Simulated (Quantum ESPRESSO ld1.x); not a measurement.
Results of a calculation; reference values are marked as such.
All-electron atom: At in [Hg] 6p5.

Code: ld1.x of Quantum ESPRESSO 7.5. Model: non-relativistic Kohn-Sham, PBE, spin-unpolarised, spherical densities, point nucleus; relativity is left out, which matters for an element this heavy.

Energy parts (Ry):
| part | energy |
|---|---|
| total | -42541.320 |
| kinetic | 42531.836 |
| electron-nucleus | -101135.777 |
| Hartree | 16830.717 |
| exchange-correlation | -768.096 |

Orbitals (lengths in bohr, moments of r in powers of bohr; <r^-3> diverges for s and p1/2; r(max) is where P^2 peaks):
1s: occ. 2; eigenvalue (Ry) -6258.84; <r^4> 4.513e-07; r(max) 0.01182
2s: occ. 2; eigenvalue (Ry) -1064.17; <r^4> 0.00007166; r(max) 0.06409
2p: occ. 6; eigenvalue (Ry) -1026.32; <r^4> 0.00004464; r(max) 0.04965; <r^-3> 21950
3s: occ. 2; eigenvalue (Ry) -258.188; <r^4> 0.002372; r(max) 0.1742
3p: occ. 6; eigenvalue (Ry) -240.025; <r^4> 0.002077; r(max) 0.1635; <r^-3> 4872
3d: occ. 10; eigenvalue (Ry) -206.118; <r^4> 0.001354; r(max) 0.1280; <r^-3> 877.3
4s: occ. 2; eigenvalue (Ry) -59.7116; <r^4> 0.04935; r(max) 0.3844
4p: occ. 6; eigenvalue (Ry) -51.6095; <r^4> 0.05198; r(max) 0.3822; <r^-3> 1199
4d: occ. 10; eigenvalue (Ry) -36.6015; <r^4> 0.05764; r(max) 0.3718; <r^-3> 194.5
4f: occ. 14; eigenvalue (Ry) -16.1018; <r^4> 0.07299; r(max) 0.3235; <r^-3> 46.45
5s: occ. 2; eigenvalue (Ry) -10.9126; <r^4> 1.067; r(max) 0.8208
5p: occ. 6; eigenvalue (Ry) -8.05478; <r^4> 1.400; r(max) 0.8568; <r^-3> 243.7
5d: occ. 10; eigenvalue (Ry) -3.28140; <r^4> 3.131; r(max) 0.9598; <r^-3> 29.32
6s: occ. 2; eigenvalue (Ry) -1.10352; <r^4> 45.95; r(max) 1.935
6p: occ. 5; eigenvalue (Ry) -0.49975; <r^4> 113.0; r(max) 2.245; <r^-3> 24.43

The highest occupied level is 6p at -6.799 eV. Virial ratio -V/T = 2.00022. Summed over all electrons, <r^2> = 80.84 bohr^2, which gives a Langevin (diamagnetic) susceptibility term of -64 x 10^-6 cm^3/mol.

Run on one thread of a shared host, so times are rough (Intel(R) Xeon(R) Processor @ 2.60GHz): 0.59 s of CPU time, 0.6 s wall, 27 iterations on 2007 mesh points.
